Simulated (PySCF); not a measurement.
Geometry (Å), X unknown:
```
atom      x      y      z
  X1   0.01  -0.01   0.00
 Cl2   0.06   0.00   2.41
 Cl3  -0.04  -0.01  -2.40
  C4   1.96  -0.02  -0.04
  O5   3.09  -0.03  -0.06
  C6  -1.95   0.00   0.03
  O7  -3.08   0.01   0.04
  C8   0.02   1.95   0.00
  O9   0.03   3.08   0.00
 C10   0.00  -1.97   0.01
 O11  -0.01  -3.10   0.03
```

Total charge 0, multiplicity 1, PBE0-D3(BJ)/def2-SVP geometry.

GIAO shieldings of the other atoms, PBE0, x2c-TZVPall-2c with free s on X and pcSseg-1 elsewhere, two-component X2C with screened spin–orbit coupling, gas phase (PySCF).

```
       atoms  spin-free (ppm)  with spin–orbit (ppm)
     Cl2/Cl3           1467.1                 1483.4
O5/O7/O9/O11            -89.3                  -87.6
C4/C6/C8/C10            -25.8                  -12.5
```

The difference holds spin–orbit coupling and the nuclei's own spin-dependent field terms, which count from fluorine on.

Task: What is X, and roughly what is its own shielding with spin–orbit coupling?

Result: X is ruthenium (Ru); σ = -741 ppm at X1. The compound is `[O+]#[C-]->[Ru]([Cl])([Cl])(<-[C-]#[O+])(<-[C-]#[O+])<-[C-]#[O+]`, C₄Cl₂O₄Ru.

Of two timed runs behind this (inputs of 11 atoms), the shorter took 3.5 min of wall time and the longer 12 min, on one thread of Arm Neoverse V2. The hosts were shared, so the times are rough.
